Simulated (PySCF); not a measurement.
Ligands exchanged one at a time, In OCH3-C2H5. Isolated molecules, 0 K electronic values unless said otherwise. One relaxed conformer stands for each flexible species; it need not be the lowest. Strings in code marks are SMILES.

All values below come from PySCF 2.14.0 with CAM-B3LYP-D3(BJ)/def2-TZVP // CAM-B3LYP-D3(BJ)/def2-SVP. Excitations are Tamm–Dancoff values on a coarser integration grid. The basis has no diffuse functions, so Rydberg states are missing or too high.

| species | S1–T1 gap (TDA) (eV) | S1 oscillator strength | LUMO (eV) | HOMO–LUMO gap (eV) | S1 excitation (TDA) (eV) |
|---|---|---|---|---|---|
| 0 of 3 OCH3 replaced by C2H5 (`C[O][In]([O]C)[O]C`) | 0.37 | 0.000 | -0.94 | 8.15 | 4.53 |
| 1 of 3 OCH3 replaced by C2H5 (`C[CH2][In]([O]C)[O]C`) | 0.43 | 0.001 | -0.06 | 8.43 | 5.05 |
| 2 of 3 OCH3 replaced by C2H5 | 0.21 | 0.001 | -0.10 | 7.98 | 4.73 |
| 3 of 3 OCH3 replaced by C2H5 (`[CH2]([In]([CH2]C)[CH2]C)C`) | 0.23 | 0.000 | -0.14 | 7.59 | 4.31 |
